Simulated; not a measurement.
A set of 12 reactions (group exchange), with CCSD(T)/CBS values in kJ/mol:

```
                                                                              reaction      ΔE
            `O[SiH](F)[SiH2]F` + `FC1CCC1` → `O[SiH](F)[SiH3]` + `F[C@H]1C[C@@H](F)C1`   186.2
`[F][Al]([F])[Zn][O][SiH3]` + `NC1CC1` → `[F][Al]([F])[CH]1CC1` + `[NH2][Zn][O][SiH3]`   -31.1
                           `C[SiH2]C` + `C[O][SnH2][SH]` → `C[SiH2][SnH2][SH]` + `COC`    70.0
                                `BC(B)[SiH3]` + `N[SiH2]P` → `B[SiH](N)P` + `BC[SiH3]`    44.9
                                   `ClB(Cl)Br` + `CC(=O)Cl` → `ClB(Cl)Cl` + `CC(=O)Br`   -11.2
                                                   `BCl` + `C/C=N/C` → `BN=CC` + `CCl`   -11.9
                                                 `CCCCCCCCO` + CH₄ → `CCCCCO` + `CCCC`     7.2
                                            `[F][Ge][Br]` + CH₄ → `[CH3][Ge][F]` + HBr   156.2
    `C=C[SiH]([SiH3])[SiH3]` + `[CH3][SnH3]` → `C=C[CH2][SnH3]` + `[SiH3][SiH2][SiH3]`    29.2
                               `S=C[SiH2][SeH]` + `CC=N` → `CC(=N)[SeH]` + `[SiH3]C=S`    84.6
                     `F/C=[C](/F)[GaH2]` + `N#C[SiH3]` → `N#C[SiH2][GaH2]` + `F/C=C/F`   -10.3
               `[CH3][AlH][SiH2][SnH3]` + `C#CF` → `[CH3][AlH][SiH2]F` + `C#[C][SnH3]`  -237.0
```

Computed with an electronic-structure code on PBE0-D4/def2-TZVP structures; ΔE is electronic, products minus reactants. CBS: MP2 limit from def2 TZ/QZ plus the TZ coupled-cluster correction, frozen cores. This one scheme is used for every species. Double bonds are as drawn, so ΔE can hold a change between cis and trans. Functionals use def2-TZVPP. def2 core potentials past Kr. For Br, Ga, Ge, Se, Sn outer-core shells are correlated without core-valence functions, which leaves a few kJ/mol of doubt a bond. Scalar relativity is left out up to krypton. One conformer a species, not always the lowest.

(1) Give the mean, mean absolute and largest difference (level minus CCSD(T)/CBS, kJ/mol) for: PBE0-D4, ωB97X-V, B2PLYP, PBE, r2SCAN, PBE0, HF/def2-TZVPP, MP2/def2-TZVPP, CCSD/def2-TZVPP, HF/def2-QZVPP, MP2/def2-QZVPP, SCS-MP2/def2-QZVPP, HF/CBS(def2), CCSD/CBS(def2). (An estimate is asked.)

The largest T1 diagnostic in the set is 0.016, for `B[SiH](N)P` (customary mark 0.02).

CCSD(T)/CBS is a level of theory with its own doubt, and the functionals carry their triple-zeta basis error, so these figures describe this set and don't rank the functionals.

Results:

(1) The program gave:
```csv
level,mean,mean absolute,largest
PBE0-D4,-1.3,11.0,35.4
ωB97X-V,0.1,4.3,12.6
B2PLYP,-0.8,3.3,9.0
PBE,-3.2,15.0,42.8
r2SCAN,-1.9,8.0,20.5
PBE0,-1.6,11.4,33.2
HF/def2-TZVPP,3.7,10.2,34.2
MP2/def2-TZVPP,-0.6,4.5,-13.2
CCSD/def2-TZVPP,-1.0,3.1,-5.6
HF/def2-QZVPP,3.8,9.9,35.0
MP2/def2-QZVPP,0.3,4.9,-13.5
SCS-MP2/def2-QZVPP,0.3,5.2,-15.6
HF/CBS(def2),3.8,9.9,35.1
CCSD/CBS(def2),0.5,2.0,6.2
```

Wall-clock times of runs on species here (2 to 27 atoms): PBE0-D4/def2-TZVPP single point (47 runs), 0.25 to 12 s each on 2 to 5 threads, plus one NVIDIA H100 GPU for 4 of the runs; CCSD(T)/def2-QZVPP single point (8 runs), 4.8 to 58 s each on 2 to 4 threads, plus one NVIDIA H100 GPU for 2 of the runs; PBE0-D4/def2-TZVP relaxation (47 runs), 0.85 s to 7.6 min each on 2 to 5 threads, plus one NVIDIA H100 GPU for 5 of the runs; PBE0-D4/def2-TZVP vibrational analysis (38 runs), 1.7 s to 13 min each on 2 to 4 threads, plus one NVIDIA H100 GPU for one of the runs. They ran on various AMD EPYC, Arm Neoverse and Intel Xeon processors (where recorded). Some hosts and some GPUs were shared, so the times are rough. The program was a development build.
